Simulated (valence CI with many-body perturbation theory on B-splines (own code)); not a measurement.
**Ladder of approximations for Ac75+**

Computed by valence CI with perturbative core correlation (CI+MBPT): four valence electrons over a frozen Dirac-Fock core [Ne], radial functions for each j: 11 s, 11 p, 9 d, 7 f, 5 g, 2 h, 1 i, with the one-electron correlation potential Σ1, the two-electron term Σ2, the three-electron term Σ3, Breit, model QED; selected CI, second order for the rest (own B-spline code, finite nucleus).

The last digits are not significant, and no measured levels were compared; by estimate large intervals hold to a few tenths of a per cent, small ones and those within an open d or f shell to about a per cent.

Each rung adds one term. CI alone is the Dirac-Coulomb CI over the frozen core; QED comes last and gives the full result, which names the levels. Energies are above (3s^2 3p1/2^2) J=0 on the same rung, in eV.

Levels are named by their leading jj configuration (3d3/2^4 stands for four electrons in 3d with j = 3/2), which in mixed levels can hold well under half, so a name can repeat and another be missing. Letters in brackets count levels of one name in rising energy.

| Level | CI alone |
| --- | --- |
| (3s^2 3p1/2 3p3/2) J=1 | 879.0 |
| (3s^2 3p1/2 3p3/2) J=2 | 891.1 |
| (3s 3p1/2^2 3p3/2) J=2 | 1111.8 |
| (3s 3p1/2^2 3p3/2) J=1 | 1143.0 |
| (3s^2 3p1/2 3d3/2) J=2 | 1161.9 |
| (3s^2 3p1/2 3d3/2) J=1 | 1222.7 |
| (3s^2 3p1/2 3d5/2) J=2 | 1381.1 |
| (3s^2 3p1/2 3d5/2) J=3 | 1385.1 |
| (3s 3p1/2^2 3d3/2) J=1 | 1398.6 |
| (3s 3p1/2^2 3d3/2) J=2 | 1409.1 |
| (3s 3p1/2^2 3d5/2) J=3 | 1614.1 |
| (3s 3p1/2^2 3d5/2) J=2 | 1631.5 |
| (3s^2 3p3/2^2) J=2 | 1779.1 |
| (3s^2 3p3/2^2) J=0 | 1803.7 |
| (3s 3p1/2 3p3/2^2) J=2 [a] | 1975.7 |
| (3s 3p1/2 3p3/2^2) J=3 | 2002.5 |

What do these energies become with core correlation, Breit and QED?

(3s^2 3p1/2 3p3/2) J=1 869.8 (-9.16); (3s^2 3p1/2 3p3/2) J=2 881.0 (-10.15); (3s 3p1/2^2 3p3/2) J=2 1100.8 (-10.94); (3s 3p1/2^2 3p3/2) J=1 1132.0 (-11.03); (3s^2 3p1/2 3d3/2) J=2 1147.9 (-13.96); (3s^2 3p1/2 3d3/2) J=1 1209.3 (-13.39); (3s^2 3p1/2 3d5/2) J=2 1364.2 (-16.86); (3s^2 3p1/2 3d5/2) J=3 1366.8 (-18.25); (3s 3p1/2^2 3d3/2) J=1 1384.8 (-13.83); (3s 3p1/2^2 3d3/2) J=2 1394.5 (-14.61); (3s 3p1/2^2 3d5/2) J=3 1595.2 (-18.84); (3s 3p1/2^2 3d5/2) J=2 1613.2 (-18.32); (3s^2 3p3/2^2) J=2 1760.5 (-18.57); (3s^2 3p3/2^2) J=0 1786.1 (-17.60); (3s 3p1/2 3p3/2^2) J=2 [a] 1956.3 (-19.46); (3s 3p1/2 3p3/2^2) J=3 1981.1 (-21.38).

How does the ionisation energy move along the ladder, and which term matters most?

CI alone 10506, + Σ1 10507, + Σ2 10507, + Σ3 10507, + Breit 10486, + QED 10485 eV. The largest step is Breit, -21 eV. NIST lists 10480 ± 100 eV (theoretical).

Timing: the run behind this took 2.4 min of wall time on one thread of Intel Xeon 6975P-C (Granite Rapids). The host was shared, so the time is rough.
